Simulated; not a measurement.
The einsteinium ion Es79+, 20 electrons, occupied as [Ar] 3d2.

Method: non-relativistic Kohn-Sham, LDA (Slater exchange, Perdew-Wang correlation), spin-unpolarised, spherical densities, point nucleus; relativity is left out, which matters for an element this heavy; computed with a radial shooting solver on a logarithmic mesh with Libxc functionals.

Energy parts (eV):
total: -625923.59
kinetic: 625863.87
electron-nucleus: -1305328.17
Hartree: 59646.37
exchange-correlation: -6105.66

Orbitals (lengths in bohr, moments of r in powers of bohr):
orbital  occ.  eigenvalue (eV)      <r^2>       <r^4>
1s          2        -123644.2  0.0003114   2.439e-07
2s          2        -27092.57   0.004674  0.00003617
2p          6        -26543.45   0.003419  0.00002222
3s          2        -11012.32    0.02520   0.0009174
3p          6        -10784.55    0.02259   0.0007661
3d          2        -10413.15    0.01651   0.0004472
4s          0        -5922.389    0.08424    0.009675
4p          0        -5819.662    0.08035    0.008944

The highest occupied level is 3d at -10413.1 eV. The density falls to 0.001 e/bohr^3 at r = 0.46 bohr. Summed over all electrons, <r^2> = 0.2495 bohr^2, which gives a Langevin (diamagnetic) susceptibility term of -0.198 x 10^-6 cm^3/mol. Virial ratio -V/T = 2.00010. For comparison, the ionisation energy in NIST's Atomic Spectra Database is 10810 eV (theoretical). In exact Kohn-Sham theory the highest level is minus the ionisation energy, but local and semilocal functionals leave it too shallow, through self-interaction and a potential that decays too fast; potentials with the right tail come closer.

Beside tabulated values, note that spin-unpolarised runs miss the spin-polarisation part of the exchange energy of open shells.

Run time: the run behind this needed 0.05 s on one thread (processor not recorded).
